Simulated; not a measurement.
A made-up structure of C$_{2}$HOSi, doublet:

```xyz
5
angstrom
C -0.2829 0.4714 -0.1442
Si 1.3584 1.2546 0.9536
C 0.6527 -0.3444 0.3174
O 1.4389 -1.0935 0.7066
H -0.1683 1.5500 -0.1113
```

It is relaxed with PBE-D4/def2-SVP and then PBE0-D4/def2-TZVP. Atoms count as bonded within 1.22 times the sum of their covalent radii (H–H: 0.88 Å). The end point is not checked to be a true minimum.

(1) Does its bonding change? (A judgement: the text doesn't fix the answer.)

## Answers

(1) By the calculation: Yes. Formed: none; broken: Si2–C3.

Where it ends: The first stage lowers the energy by 3.05 eV in 10 steps. It ends as C₂HOSi ([O][C][CH][Si]):
```
5
angstrom
C 0.3115 0.8311 0.1859
Si 1.2078 1.7785 1.4681
C 0.7543 -0.4153 0.2527
O 1.1699 -1.4872 0.3478
H -0.4446 1.1312 -0.5325
```

Labels in which every atom is bracketed show which atoms are joined, not bond orders.

For scale, one of the runs: PBE0-D4/def2-TZVP relaxation, 136 basis functions, launched by `dft run in.yaml --threads 2 --pin off --events-out ev --progress --plain --max-ram 4352MiB`. Hardware: 2 CPU threads of an Intel Xeon 6975P-C, shared host. Wall time about 29 s.
